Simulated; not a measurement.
CH$_{5}$AlOSe (`[AlH2][O]C[SeH]`). The species carries charge 0 and has multiplicity 1. The structure was optimised at the PBE0-D4/def2-TZVP level. It is one conformer, not always the lowest.

```xyz
9

Al    0.762   -1.224    0.150
O    -0.940   -0.732    0.160
C    -1.019    0.610    0.273
Se    0.805    1.415   -0.216
H     1.435   -1.432    1.572
H     1.264   -1.959   -1.160
H    -1.734    1.078   -0.409
H    -1.166    0.984    1.293
H     0.592    1.262   -1.663
```

Problem. What is the dipole moment at PBE/def2-TZVPP? (Best estimate.)

Solution. Computed: 2.55 D, with components (-0.65, 2.40, -0.56) D in this frame, pointing from negative to positive charge.

Problem. And with r2SCAN, B3LYP, ωB97M-V? (An estimate is asked.)

Solution. The program gave: r2SCAN 2.61 D, B3LYP 2.61 D, ωB97M-V 2.64 D.

Problem. Give the Mulliken charges with PBE, B3LYP, ωB97M-V in def2-TZVPP. (An estimate is asked.)

Solution. The program gave:
```
atom    PBE  B3LYP  ωB97M-V
 Al1   0.37   0.47     0.41
  O2  -0.33  -0.39    -0.38
  C3  -0.02   0.00    -0.05
 Se4  -0.06  -0.06    -0.08
  H5  -0.15  -0.17    -0.14
  H6  -0.14  -0.17    -0.14
  H7   0.12   0.13     0.14
  H8   0.11   0.12     0.14
  H9   0.08   0.07     0.10
```

B3LYP here is the variant with VWN-RPA as its local correlation; programs differ in this.

Wall times of runs on this molecule (9 atoms): PBE0-D4/def2-TZVPP single point, 2.7 s; B97M-V/def2-TZVPP single point, 7.5 s; wB97M-V/def2-TZVPP single point, 10 s; PBE0-D4/def2-TZVP relaxation, 31 s; PBE0-D4/def2-TZVP vibrational analysis, 2 min. They ran on 4 threads of Intel Xeon Platinum 8259CL. The hosts were shared with other jobs. The program was a development build.
